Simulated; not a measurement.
Reactions of CH$_{8}$AsNSi (`CN([SiH3])[AsH2]`).

Gas-phase electronic energies from the program, PBE0-D4/def2-TZVP geometries. CBS: MP2 limit from def2 TZ/QZ plus the TZ coupled-cluster correction, frozen cores. This one scheme is used for every species. DFT in def2-TZVPP. For As, Se outer-core shells are correlated without core-valence functions, which leaves a few kJ/mol of doubt a bond. Scalar relativity is left out up to krypton. Each species was taken in one conformer, which may not be the lowest.

| reaction | r2SCAN-D4 (kcal/mol) | PBE-D4 (kcal/mol) | B2PLYP (kcal/mol) |
| --- | --- | --- | --- |
| `CN([SiH3])[AsH2]` + `[OH][Al]([OH])[F]` → `C[O][Al]([OH])[F]` + `[SiH3]N[AsH2]` | 4.1 | 5.1 | 3.5 |
| `CN([SiH3])[AsH2]` + `C[SiH2]C` → `C[SiH2]C[AsH2]` + `CN[SiH3]` | 0.1 | 0.1 | 0.5 |
| `CN([SiH3])[AsH2]` + `C[Si]C` → `CC[Si]C` + `[SiH3]N[AsH2]` | -6.5 | -5.9 | -6.4 |
| `CN([SiH3])[AsH2]` + `C[SiH2][SiH2][SiH2]F` → `C[SiH2][SiH2][AsH2]` + `CN([SiH3])[SiH2]F` | -34.5 | -31.5 | -34.5 |
| `CN([SiH3])[AsH2]` + `C[SeH]` → `C[Se][AsH2]` + `CN[SiH3]` | -17.0 | -17.1 | -16.3 |
| `CN([SiH3])[AsH2]` + dimethyl selenide → `C[Se][AsH2]` + `CN(C)[SiH3]` | -10.4 | -10.8 | -9.3 |

Q: Give the CCSD(T)/CBS values in the same order. (Estimate.)

A: the program gave: 5.2, 0.0, -6.6, -35.2, -15.4, -8.5 kcal/mol.

Largest T1 diagnostic: 0.012, for `C[SiH2][SiH2][SiH2]F`.

Wall-clock times of runs on species here (6 to 14 atoms): PBE-D4/def2-TZVPP single point (16 runs), 1.4 to 4.6 s each on 2 to 4 threads, plus one NVIDIA H100 GPU for one of the runs; PBE0-D4/def2-TZVP vibrational analysis (11 runs), 43 s to 4 min each on 2 to 4 threads. They ran on various AMD EPYC, Arm Neoverse and Intel Xeon processors (where recorded). Some hosts and some GPUs were shared, and the program was a development build.
